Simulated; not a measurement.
Reactions of `C[SiH2][Zn][F]`.

Isolated molecules relaxed with PBE0-D4/def2-TZVP; ΔE leaves out vibrations. CCSD(T)/CBS adds triple-zeta CCSD(T) − MP2 to the extrapolated MP2 energy (def2 sets, frozen cores). This one scheme is used for every species. Functionals use def2-TZVPP. B3LYP here is the variant with VWN-RPA as its local correlation; programs differ in this. Scalar relativity is left out up to krypton. Each species was taken in one conformer, which may not be the lowest. Close contacts that the SMILES don't draw, and that count in the energies: Cl···Al 2.60 Å in `[CH3][Al]([OH])[CH2]Cl`.

```json
{"reaction": "`C[SiH2][Zn][F]` + `O[SiH2]O` → `C[SiH2]O[SiH2]O` + `[F][ZnH]`", "B2PLYP (kJ/mol)": "-85", "B3LYP-D4 (kJ/mol)": "-86", "ωB97M-V (kJ/mol)": "-85"}
{"reaction": "`C[SiH2][Zn][F]` + `C1=CC1` → `[F][Zn][C]1=CC1` + `C[SiH3]`", "B2PLYP (kJ/mol)": "4", "B3LYP-D4 (kJ/mol)": "12", "ωB97M-V (kJ/mol)": "10"}
{"reaction": "`C[SiH2][Zn][F]` + difluoromethane → `C[SiH2]C(F)F` + `[F][ZnH]`", "B2PLYP (kJ/mol)": "56", "B3LYP-D4 (kJ/mol)": "55", "ωB97M-V (kJ/mol)": "51"}
{"reaction": "`C[SiH2][Zn][F]` + `CBN` → `CBN[SiH2]C` + `[F][ZnH]`", "B2PLYP (kJ/mol)": "-14", "B3LYP-D4 (kJ/mol)": "-15", "ωB97M-V (kJ/mol)": "-18"}
{"reaction": "`C[SiH2][Zn][F]` + `N=C1OC1N` → `N=C1O[CH]1[Zn][F]` + `C[SiH2]N`", "B2PLYP (kJ/mol)": "-18", "B3LYP-D4 (kJ/mol)": "-10", "ωB97M-V (kJ/mol)": "-20"}
{"reaction": "`C[SiH2][Zn][F]` + dimethylamine → `C[SiH2]N(C)C` + `[F][ZnH]`", "B2PLYP (kJ/mol)": "-19", "B3LYP-D4 (kJ/mol)": "-21", "ωB97M-V (kJ/mol)": "-23"}
{"reaction": "`C[SiH2][Zn][F]` → `F[CH]([SiH3])[ZnH]`", "B2PLYP (kJ/mol)": "253", "B3LYP-D4 (kJ/mol)": "246", "ωB97M-V (kJ/mol)": "245"}
{"reaction": "`C[SiH2][Zn][F]` + `[CH3][Al]([OH])[CH2]Cl` → `C[SiH2][Al]([CH3])[OH]` + `[F][Zn][CH2]Cl`", "B2PLYP (kJ/mol)": "56", "B3LYP-D4 (kJ/mol)": "59", "ωB97M-V (kJ/mol)": "65"}
{"reaction": "`C[SiH2][Zn][F]` + tert-butanol → `CC(C)(C)[O][Zn][F]` + `C[SiH3]`", "B2PLYP (kJ/mol)": "7", "B3LYP-D4 (kJ/mol)": "12", "ωB97M-V (kJ/mol)": "14"}
{"reaction": "`C[SiH2][Zn][F]` + `CCN(C)C` → `C[N](C)[Zn][F]` + `CC[SiH2]C`", "B2PLYP (kJ/mol)": "-7", "B3LYP-D4 (kJ/mol)": "-1", "ωB97M-V (kJ/mol)": "-1"}
```

**Question.** Give the CCSD(T)/CBS values in the same order. (An estimate is asked.)

**Answer.** The calculation gave: -83, 8, 58, -16, -24, -20, 259, 56, 5, -6 kJ/mol.

Largest T1 diagnostic: 0.018, for `[F][ZnH]`.

Wall-clock times of runs on species here (3 to 16 atoms): PBE0-D4/def2-TZVPP single point (25 runs), 0.3 to 9 s each on 2 to 4 threads, plus one NVIDIA H100 GPU for 2 of the runs; B97M-V/def2-TZVPP single point (22 runs), 0.8 to 20 s each on 2 to 4 threads, plus one NVIDIA H100 GPU for 2 of the runs; PBE0-D4/def2-TZVP relaxation (25 runs), 1.4 to 90 s each on 2 to 4 threads, plus one NVIDIA H100 GPU for 3 of the runs; PBE0-D4/def2-TZVP vibrational analysis (21 runs), 7 s to 4.9 min each on 2 to 4 threads, plus one NVIDIA H100 GPU for 3 of the runs. They ran on various AMD EPYC, Arm Neoverse and Intel Xeon processors (where recorded). Some hosts and some GPUs were shared with other jobs. The program was a development build.
